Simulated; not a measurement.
# Cost against result

Saddle point of CH3BCl2O, closed shell (CH₃BCl₂O ([CH3][O][B]([Cl])[Cl]) → CH₂BClO ([Cl][B]1[CH2][O]1) + HCl; bonds formed: B1–C4, Cl2–H5; bonds broken: B1–Cl2, C4–H5), PBE0-D4/def2-TZVP structure:

B1  (-0.103, -0.591, 0.491)
Cl2  (1.413, -1.357, -0.949)
O3  (-1.299, -0.351, -0.080)
C4  (-0.414, 0.801, -0.207)
H5  (0.968, -0.031, -0.524)
Cl6  (0.355, -1.191, 2.057)
H7  (-0.661, 1.626, 0.458)
H8  (-0.259, 1.093, -1.245)
(Å)

Barriers are electronic and count from the start structure reached by relaxing down the imaginary mode.

Program: an electronic-structure code. Basis: as named in each row. Cores are frozen in the correlated methods. B3LYP uses VWN-RPA correlation. Extrapolation: Hartree–Fock as exp(−7.88 √X), correlation as X^−2.97.

Times are rough, for one single point on 4 threads of a shared host (Arm Neoverse V2).

The estimate by CCSD(T) at an estimated basis limit (MP2 extrapolated from triple and quadruple zeta, plus CCSD(T) − MP2 in triple zeta) is 3.556 eV.

| method | basis | time (s) | barrier (eV) | method less estimate |
| --- | --- | --- | --- | --- |
| HF | STO-3G | under 1 | 5.634 | 2.077 |
| PBE-D4 | STO-3G | under 1 | 3.957 | 0.401 |
| SPW92 | def2-SVP | under 1 | 2.920 | -0.636 |
| B3LYP-D4 | 6-31G | under 1 | 4.064 | 0.508 |
| PBE-D4 | def2-SVP | under 1 | 3.050 | -0.506 |
| PBE0-D4 | def2-SVP | under 1 | 3.339 | -0.217 |
| SPW92 | def2-TZVPP | 1 | 2.924 | -0.632 |
| PBE-D4 | def2-TZVPP | 2 | 3.047 | -0.509 |
| BLYP-D4 | def2-TZVPP | 2 | 3.303 | -0.253 |
| B3LYP-D4 | def2-TZVPP | 2 | 3.510 | -0.046 |
| BHLYP-D4 | def2-TZVPP | 2 | 3.847 | 0.291 |
| CCSD(T) | def2-SVP | 3 | 3.665 | 0.108 |
| PBE0-D4 | def2-TZVPP | 3 | 3.317 | -0.239 |
| CAM-B3LYP-D4 | def2-TZVPP | 3 | 3.624 | 0.068 |
| wB97M-V | def2-SVP | 4 | 3.481 | -0.075 |
| RPA on PBE | def2-TZVPP | 4 | 3.504 | -0.053 |
| r2SCAN-D4 | def2-TZVPP | 4 | 3.276 | -0.280 |
| r2SCAN0-D4 | def2-TZVPP | 4 | 3.456 | -0.100 |
| B2PLYP | def2-TZVPP | 4 | 3.560 | 0.004 |
| PBE-QIDH | def2-TZVPP | 4 | 3.508 | -0.048 |
| wB97X-V | def2-TZVPP | 6 | 3.548 | -0.008 |
| wB97M-V | def2-TZVPP | 7 | 3.487 | -0.069 |
| B97M-V | def2-TZVPP | 8 | 3.436 | -0.120 |
| MP2 | def2-QZVPP | 14 | 3.474 | -0.082 |
| CCSD(T) | def2-TZVPP | 80 | 3.562 | 0.006 |

All methods are single points on the PBE0-D4 structures.

T1 diagnostic: at most 0.014.

Labels in which every atom is bracketed show which atoms are joined, not bond orders.
